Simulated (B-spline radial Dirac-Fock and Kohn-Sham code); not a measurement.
## Scattering functions of Cl⁻

System: Cl⁻, configuration [Ne] 3s2 3p6, inside a Watson sphere of charge +1 and radius 2.172 Å (a model of the Madelung potential; inside it an electron's potential energy is lowered by 6.6 eV).

The computed values come from a B-spline atomic structure program: Dirac-Fock orbitals of the configuration average with a finite nucleus. f₀ is the Fourier transform of the spherical electron density, S the Waller-Hartree incoherent function, and s = sin θ/λ. The electron scattering factor follows from the Mott-Bethe formula f_e = 0.023934 Å⁻¹·(Z − f₀)/s².

```tsv
s (Å⁻¹)	f₀	S	f_e (Å)
0	18.000	0.000	–
0.03	17.758	0.319	-20.146
0.04	17.575	0.552	-8.598
0.06	17.079	1.156	-0.525
0.07	16.776	1.505	1.093
0.09	16.089	2.248	2.691
0.12	14.941	3.367	3.422
0.15	13.769	4.401	3.437
0.19	12.322	5.615	3.101
0.24	10.832	6.895	2.563
0.31	9.347	8.290	1.906
0.4	8.160	9.533	1.322
0.51	7.231	10.614	0.899
0.65	6.260	11.764	0.608
0.84	4.987	13.116	0.407
1.07	3.655	14.374	0.279
1.37	2.488	15.433	0.185
1.75	1.745	16.173	0.119
2.25	1.350	16.718	0.074
2.88	1.107	17.167	0.046
3.68	0.862	17.540	0.029
4.71	0.597	17.796	0.018
6.03	0.363	17.929	0.011
```

f₀ starts at the number of electrons, 18, and has fallen to half at s ≈ 0.34 Å⁻¹. The sum of ⟨r²⟩ over the electrons is 37.21 bohr². For an ion f_e diverges as s goes to zero, because of the net charge.
